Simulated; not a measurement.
Species: Rf III. Configuration: [Rn] 5f14 7s2 (the NIST ground configuration). Calculated with a radial shooting solver on a logarithmic mesh with Libxc functionals: scalar-relativistic Kohn-Sham, LDA (Slater exchange, Perdew-Wang correlation), spin-polarised, spherical densities, finite nucleus; Fermi nuclear charge, rms radius 5.95 fm (estimated from 0.836 A^(1/3) + 0.57 fm); hard spherical wall at 7 bohr.

Normalised radial functions P(r) = r R(r), r in bohr:

r	6p	5f	7s
0.0007601	0.0025	0.0000	0.0341
0.0008849	0.0032	0.0000	0.0371
0.00103	0.0040	0.0000	0.0402
0.001199	0.0051	0.0000	0.0433
0.001396	0.0064	0.0000	0.0465
0.001625	0.0081	0.0000	0.0497
0.001892	0.0102	0.0000	0.0527
0.002203	0.0128	0.0000	0.0555
0.002564	0.0161	0.0000	0.0579
0.002985	0.0202	0.0000	0.0597
0.003475	0.0253	0.0000	0.0606
0.004046	0.0316	0.0000	0.0605
0.00471	0.0392	0.0000	0.0590
0.005483	0.0485	0.0000	0.0558
0.006383	0.0596	0.0001	0.0505
0.007431	0.0726	0.0001	0.0428
0.008651	0.0877	0.0002	0.0324
0.01007	0.1048	0.0003	0.0192
0.01172	0.1234	0.0006	0.0034
0.01365	0.1428	0.0010	-0.0147
0.01589	0.1616	0.0016	-0.0342
0.0185	0.1781	0.0028	-0.0536
0.02153	0.1893	0.0046	-0.0709
0.02507	0.1920	0.0077	-0.0833
0.02919	0.1823	0.0125	-0.0879
0.03398	0.1562	0.0202	-0.0817
0.03955	0.1110	0.0321	-0.0626
0.04605	0.0462	0.0500	-0.0304
0.05361	-0.0347	0.0762	0.0123
0.06291	-0.1269	0.1157	0.0613
0.07323	-0.2054	0.1671	0.1011
0.08526	-0.2544	0.2336	0.1217
0.09925	-0.2533	0.3145	0.1121
0.1155	-0.1883	0.4054	0.0673
0.1345	-0.0612	0.4966	-0.0063
0.1566	0.1043	0.5724	-0.0892
0.1823	0.2620	0.6120	-0.1519
0.2122	0.3541	0.5925	-0.1646
0.2471	0.3318	0.4951	-0.1112
0.2876	0.1799	0.3114	-0.0015
0.3348	-0.0670	0.0497	0.1266
0.3898	-0.3272	-0.2626	0.2181
0.4538	-0.4982	-0.5817	0.2249
0.5283	-0.4990	-0.8572	0.1302
0.615	-0.3070	-1.0459	-0.0386
0.716	0.0292	-1.1258	-0.2191
0.8335	0.4132	-1.1003	-0.3408
0.9704	0.7416	-0.9927	-0.3536
1.13	0.9416	-0.8353	-0.2450
1.315	0.9882	-0.6597	-0.0398
1.531	0.9011	-0.4903	0.2117
1.782	0.7279	-0.3427	0.4509
2.075	0.5242	-0.2246	0.6269
2.416	0.3359	-0.1371	0.7085
2.812	0.1901	-0.0772	0.6899
3.274	0.0937	-0.0395	0.5888
3.811	0.0395	-0.0181	0.4402
4.437	0.0139	-0.0072	0.2850
5.165	0.0039	-0.0024	0.1553
6.013	0.0009	-0.0006	0.0638
7	0.0000	0.0000	0.0000

6p: eigenvalue -52.210 eV, 4 radial nodes at r = 0.0504, 0.143, 0.322, 0.708 bohr, <r> = 1.44 bohr, 90 % of the charge inside 2.08 bohr. 5f: eigenvalue -36.468 eV, 1 radial node at r = 0.343 bohr, <r> = 0.937 bohr, 90 % of the charge inside 1.47 bohr. 7s: eigenvalue -20.600 eV, 6 radial nodes at r = 0.0121, 0.0514, 0.133, 0.288, 0.596, 1.35 bohr, <r> = 2.79 bohr, 90 % of the charge inside 3.97 bohr.

Timing: the calculation behind this took 0.45 s on one thread (processor not recorded).
